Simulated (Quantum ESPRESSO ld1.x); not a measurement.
ld1.x (Quantum ESPRESSO 7.5) input

```
 &input
    atom='U',
    iswitch=1,
    rel=1,
    lsd=1,
    dft='PZ',
    config='[Ne] 3s2',
    verbosity='high',
    prefix='ld1',
    max_out_wfc=37,
    file_charge='ld1.rho',
 /
```

Command: `OMP_NUM_THREADS=1 ld1.x < ld1.in > ld1.out`

Standard output:

```
     Program LD1 v.7.5 starts

     --------------------------- All-electron run ----------------------------

     scalar relativistic calculation

     atomic number is 92.00
     dft =PZ   lsd =1 sic =0 latt =0  beta=0.20 tr2=1.0E-14
     Exchange-correlation= PZ
                           (   1   1   0   0   0   0   0)
     mesh =2141 r(mesh) =  99.30654 a.u. xmin = -8.00 dx = 0.00800
     1 Ry =  13.60569312 eV, c = 137.03599908

     n l     nl                  e(Ry)          e(Ha)          e(eV)
     1 0     1S 1( 1.00)   -9113.850069968   -4556.925034984-124000.2472210
     2 0     2S 1( 1.00)   -2151.392358289   -1075.696179144 -29271.1842140
     2 1     2P 1( 3.00)   -1883.925577002    -941.962788501 -25632.1132672
     3 0     3S 1( 1.00)    -879.466628609    -439.733314305 -11965.7530608
     1 0     1S 2( 1.00)   -9113.850069968   -4556.925034984-124000.2472210
     2 0     2S 2( 1.00)   -2151.392358289   -1075.696179144 -29271.1842140
     2 1     2P 2( 3.00)   -1883.925577002    -941.962788501 -25632.1132672
     3 0     3S 2( 1.00)    -879.466628609    -439.733314305 -11965.7530608

     final scf error:  8.4E-16 reached in  12 iterations

     Etot =  -37972.450019 Ry,  -18986.225009 Ha, -516641.502086 eV
     Total magnetization:    0.00 Bohr mag.

     Ekin =   47273.553096 Ry,   23636.776548 Ha,  643189.456258 eV
     Encl =  -87383.947337 Ry,  -43691.973668 Ha,-1188919.171338 eV
     Eh   =    2498.834299 Ry,    1249.417149 Ha,   33998.372632 eV
     Exc  =    -360.890077 Ry,    -180.445039 Ha,   -4910.159639 eV

     normalization and overlap integrals

     s(1S/1S) =  1.000000  <r> =   0.0136  <r2> =    0.0003  r(max) =   0.0081
     s(1S/2S) = -0.054752
     s(1S/3S) = -0.025709
     s(2S/2S) =  1.000000  <r> =   0.0566  <r2> =    0.0038  r(max) =   0.0481
     s(2S/3S) = -0.017095
     s(2P/2P) =  1.000000  <r> =   0.0526  <r2> =    0.0034  r(max) =   0.0410
     s(3S/3S) =  1.000000  <r> =   0.1372  <r2> =    0.0215  r(max) =   0.1298
     s(1S/1S) =  1.000000  <r> =   0.0136  <r2> =    0.0003  r(max) =   0.0081
     s(1S/2S) = -0.054752
     s(1S/3S) = -0.025709
     s(2S/2S) =  1.000000  <r> =   0.0566  <r2> =    0.0038  r(max) =   0.0481
     s(2S/3S) = -0.017095
     s(2P/2P) =  1.000000  <r> =   0.0526  <r2> =    0.0034  r(max) =   0.0410
     s(3S/3S) =  1.000000  <r> =   0.1372  <r2> =    0.0215  r(max) =   0.1298

     ------------------------ End of All-electron run ------------------------
```

Run on one thread of a shared host, so times are rough (Intel(R) Xeon(R) Processor @ 2.60GHz): 0.54 s of CPU time, 0.55 s wall, 12 iterations on 2141 mesh points.
